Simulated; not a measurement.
All-electron atom: neutral oganesson in [Rn] 5f14 6d10 7s2 7p6 (a chosen configuration; the ground configuration is not known). Calculated with a radial shooting solver on a logarithmic mesh with Libxc functionals: scalar-relativistic Kohn-Sham, TASK exchange with Perdew-Wang LDA correlation, spin-polarised, spherical densities, finite nucleus; meta-GGA in the generalised Kohn-Sham scheme; Fermi nuclear charge, rms radius 6.14 fm (estimated from 0.836 A^(1/3) + 0.57 fm).

Normalised radial functions P(r) = r R(r), r in bohr:

r,6p
0.001497,0.0158
0.001757,0.0200
0.002062,0.0252
0.0024,0.0313
0.002817,0.0392
0.003305,0.0490
0.003848,0.0603
0.004516,0.0746
0.005299,0.0918
0.006169,0.1108
0.007239,0.1339
0.008496,0.1598
0.00989,0.1863
0.01161,0.2149
0.01362,0.2420
0.01586,0.2633
0.01861,0.2766
0.02184,0.2747
0.02542,0.2533
0.02983,0.2044
0.03501,0.1250
0.04075,0.0227
0.04782,-0.1045
0.05612,-0.2330
0.06534,-0.3296
0.07667,-0.3713
0.08998,-0.3214
0.1047,-0.1783
0.1229,0.0518
0.1442,0.3011
0.1679,0.4698
0.1971,0.4863
0.2313,0.2929
0.2692,-0.0464
0.3159,-0.4376
0.3708,-0.6855
0.4316,-0.6551
0.5065,-0.3163
0.5944,0.2248
0.692,0.7441
0.812,1.1182
0.9529,1.2245
1.109,1.0983
1.302,0.8263
1.528,0.5295
1.779,0.3003
2.087,0.1418
2.449,0.0568
2.851,0.0202
3.346,0.0057
3.927,0.0013
4.571,0.0003
5.364,0.0000
6.295,0.0000
7.329,0.0000
8.6,0.0000

6p: eigenvalue -116.29 eV, 4 radial nodes at r = 0.0420, 0.119, 0.264, 0.558 bohr, <r> = 1.00 bohr, 90 % of the charge inside 1.42 bohr.

Run time: the run behind this took 0.39 s of wall time on one thread of Arm Neoverse V2. The host was shared with other jobs, which can slow a run.
